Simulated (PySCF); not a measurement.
NMR data simulated for an unnamed compound:

1H NMR (600 MHz, computed): δ 6.58 (m, 1H), 6.48 (m, 1H), 6.30 (m, 1H), 4.74 (m, 1H), 4.62 (m, 1H), 4.06 (m, 1H), 2.37 (s, 3H), 1.06 (m, 2H).

13C{1H} NMR (computed): δ 187.9 (C), 146.4 (CH2), 135.4 (CH), 112.8 (C), 98.4 (C), 36.6 (CH3).

Relativity neglected, a single conformation, in vacuum, equivalent nuclei averaged. Structure optimised with GFN2-xTB; NMR shieldings at PBE0/pcSseg-1/GIAO; PySCF.

Chemical shifts δ = σref − σ; 1H (σ = 31.72 ppm), 13C (σ = 186.93 ppm) against TMS, all at this level.

Question: Which of these does the molecule contain: a non-aromatic C=C double bond, a Si–CH3 group, a C≡C triple bond, a Si–H bond, a tert-butyl group, an S-methyl group?

Answer: 
- A non-aromatic C=C double bond: yes.
- A Si–CH3 group: no.
- A C≡C triple bond: yes (δC 98.4, 112.8).
- A Si–H bond: yes (δH 4.06 (m), 4.62 (m)).
- A tert-butyl group: no.
- An S-methyl group: no.

The data belong to `P[Si@H]([SiH2]C=C)C#CC(C)=O`, C6H11OPSi2; they needn't prove each group on their own.

Carbon signals by region: 1 in the far downfield region (above 160 ppm), 3 in the sp2 and nitrile region (100–160 ppm), 1 at 50–100 ppm, 1 below 50 ppm. Above 160 ppm: 187.9, carbonyl carbon of an ynone.

Splittings by 31P in the carbon and heteronuclear signals aren't shown, as no couplings were computed. Shifts are as computed. Against solution values, carbons near 30 ppm lie about +3 ppm off and those near 130 ppm about +5 ppm. Of 1309 compounds with measured shifts, 239 miss one by over three times the rms of a fit or turn the order of signals round; such compounds aren't used in these exercises. No couplings were computed; multiplicities are counted from neighbouring protons, with m where these are inequivalent, close in shift, in a saturated or five-membered ring or joined by F or P, and br s for small geminal =CH2 splittings.

Run time: the PBE0/pcSseg-1 NMR shielding run behind this (21 atoms in its input) took 1.9 min (wall time) on one thread of Arm Neoverse N1, with a peak memory of 1.1 GiB. The host was shared with other jobs, which can slow a run.
